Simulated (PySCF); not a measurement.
Gas-phase reaction: GaOH + 3 Cl ⇌ GaHCl2 + ClO

Computed with PySCF (xtb for GFN2) and rigid-rotor harmonic-oscillator thermochemistry at 1 bar. † marks an energy on the PBE0/def2-TZVP geometry and frequencies; other levels use their own. Open shells (unrestricted): Cl (multiplicity 2, electronic degeneracy 6), ClO (multiplicity 2, electronic degeneracy 4); the rest are closed-shell singlets. GFN2 has no spin-polarisation term. Spin-orbit splitting is ignored; it lowers the true energy and changes the entropy of Cl, ClO. Ga: all electrons, no relativistic terms. GaOH, GaHCl2: computed as isolated molecules; such fragments, hydroxides, amides, oligomers or adducts are transient or little studied in the gas. The harmonic model lacks anharmonicity and excited electronic states, which grow with temperature; levels with a mode under 35 cm⁻¹ are left out. Warning, point group unlike the PBE0 one: GaOH (GFN2-xTB).

| level | ΔE electronic, kJ | ΔH°(298 K), kJ | ΔS°(298 K), J/K | ΔG°(800 K), kJ |
|---|---|---|---|---|
| GFN2-xTB | -286 | -297 | -206 | -130 |
| PBE/def2-TZVP† | -423 | -429 | -225 | -247 |
| PBE0/def2-SVP† | -380 | -386 | -225 | -204 |
| PBE0/def2-TZVP | -403 | -409 | -225 | -227 |
| ωB97X-V/def2-TZVP† | -404 | -410 | -225 | -228 |
ΔH° is lowest at PBE/def2-TZVP† and highest at GFN2-xTB. No reference value is set beside these.
